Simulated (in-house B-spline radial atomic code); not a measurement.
Ionisation energies along the 48-electron series, configuration [Kr] 4d10 4f2, as differences of self-consistent energies. NIST's values go from ground level to ground level; the uncertainty of those that are theory runs from under 0.1 % in few-electron ions to several per cent in heavy many-electron ones. Computed with an all-electron radial atomic-structure program (B-spline basis): non-relativistic Hartree-Fock, average of the configuration, point nuclei.

For ions that NIST doesn't list, the configuration is carried over from the isoelectronic series.

This level leaves out relativity, spin-orbit splitting included, which matters for heavy ions.

| ion | configuration after | ionisation energy (eV) | IE/(q+1)² (eV) | -ε less Coulomb ΔSCF (eV) |
| --- | --- | --- | --- | --- |
| Ds62+ | [Kr] 4d10 4f1 | 4030.2 | 1.0154 | 2.613 |
| Rg63+ | [Kr] 4d10 4f1 | 4150.7 | 1.0133 | 2.6187 |
| Cn64+ | [Kr] 4d10 4f1 | 4272.9 | 1.0113 | 2.6243 |
| Fl66+ | [Kr] 4d10 4f1 | 4522.4 | 1.0074 | 2.6349 |
| Mc67+ | [Kr] 4d10 4f1 | 4649.7 | 1.0056 | 2.64 |
| Lv68+ | [Kr] 4d10 4f1 | 4778.7 | 1.0037 | 2.645 |
| Ts69+ | [Kr] 4d10 4f1 | 4909.5 | 1.0019 | 2.6499 |
| Og70+ | [Kr] 4d10 4f1 | 5041.9 | 1.0002 | 2.6547 |

Timing: 16 timed runs behind this needed 0.05 to 0.09 s of wall time each (median 0.08 s), on one thread (processor not recorded).
